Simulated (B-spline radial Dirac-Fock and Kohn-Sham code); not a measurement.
**Scattering functions of Ac**

System: the Ac atom, [Rn] 6d1 7s1 7p1 (not the ground configuration).

The computed values come from an atomic code on a B-spline grid: Dirac-Fock orbitals of the configuration average with a finite nucleus. f₀ is the Fourier transform of the spherical electron density, S the Waller-Hartree incoherent function, and s = sin θ/λ.

```csv
s (Å⁻¹),f₀,S
0,89.000,0.000
0.05,86.881,2.499
0.1,82.875,5.846
0.15,78.646,8.984
0.2,74.371,12.029
0.25,70.217,14.956
0.3,66.332,17.725
0.35,62.770,20.250
0.4,59.507,22.504
0.45,56.495,24.557
0.5,53.686,26.499
0.6,48.584,30.224
0.7,44.110,33.746
0.8,40.227,37.009
0.9,36.860,39.980
1,33.910,42.637
1.1,31.281,44.985
1.2,28.906,47.071
1.4,24.779,50.704
1.6,21.427,53.909
1.8,18.823,56.837
2,16.877,59.539
2.5,13.857,65.354
3,11.815,69.739
3.5,9.932,72.912
4,8.251,75.290
5,5.990,78.724
6,4.907,81.112
```

f₀ starts at the number of electrons, 89, and has fallen to half at s ≈ 0.69 Å⁻¹. The sum of ⟨r²⟩ over the electrons is 136.5 bohr². It fixes the forward electron scattering factor, f_e(0) = (a₀/3)Σ⟨r²⟩ = 24.072 Å.
